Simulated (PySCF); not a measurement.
PySCF 2.14 output of an unrestricted M06-L calculation on a single atom or ion in aug-cc-pVQZ-PP with ECP60MDF (7s7p5d3f2g, 92 functions), with scalar relativity through the core potential:

```
SCF conv_tol = 1e-09
number electrons alpha = 14  beta = 11
    Y. Zhao and D. G. Truhlar.,  J. Chem. Phys. 125, 194101 (2006)
    Y. Zhao and D. G. Truhlar.,  J. Chem. Phys. 125, 194101 (2006)
    Y. Zhao and D. G. Truhlar.,  Theor. Chem. Acc. 120, 215 (2008)
cycle= 1 E= -287.43562313389  delta_E= -0.0303  |g|= 0.0602  |ddm|= 1.39
cycle= 2 E= -287.411191836984  delta_E= 0.0244  |g|= 0.0891  |ddm|= 1.61
cycle= 3 E= -287.413571060737  delta_E= -0.00238  |g|= 0.0516  |ddm|= 0.586
cycle= 4 E= -287.412217448867  delta_E= 0.00135  |g|= 0.0192  |ddm|= 0.545
cycle= 5 E= -287.414227380778  delta_E= -0.00201  |g|= 0.0307  |ddm|= 0.317
cycle= 6 E= -287.412408634195  delta_E= 0.00182  |g|= 0.00479  |ddm|= 0.38
cycle= 7 E= -287.412718730821  delta_E= -0.00031  |g|= 0.0125  |ddm|= 0.233
cycle= 8 E= -287.412880877289  delta_E= -0.000162  |g|= 0.0138  |ddm|= 0.0321
cycle= 9 E= -287.41285502886  delta_E= 2.58e-05  |g|= 0.0131  |ddm|= 0.00852
cycle= 10 E= -287.412591307047  delta_E= 0.000264  |g|= 0.00873  |ddm|= 0.0612
cycle= 11 E= -287.412370003518  delta_E= 0.000221  |g|= 0.000959  |ddm|= 0.114
cycle= 12 E= -287.41236654652  delta_E= 3.46e-06  |g|= 0.000246  |ddm|= 0.0135
cycle= 13 E= -287.412366393243  delta_E= 1.53e-07  |g|= 8.14e-06  |ddm|= 0.00362
cycle= 14 E= -287.412366393311  delta_E= -6.86e-11  |g|= 3.99e-06  |ddm|= 0.000101
converged SCF energy = -287.412366393311  <S^2> = 3.7528271  2S+1 = 4.0014133
```

The run itself started from symmetry-adapted Hartree-Fock orbitals and held the occupation by maximum overlap, on a logarithmic radial grid, so the iterations belong to that start.

Question: Which element, charge and spin multiplicity is this?

Answer: Rn+ (radon, charge +1), multiplicity 4; the state was [Xe] 4f14 5d10 6s1 6p5 6d1, one real determinant (an excited configuration).

⟨L²⟩ = 7.60 against 12 for a pure F term, so this real determinant mixes terms. Energies and moments cover only the electrons outside the core potential. Spin-orbit coupling, absent here, splits the open shell strongly. The outer electron is Rydberg-like, and this basis confines it to a smaller radius and binds it less than a complete one would.
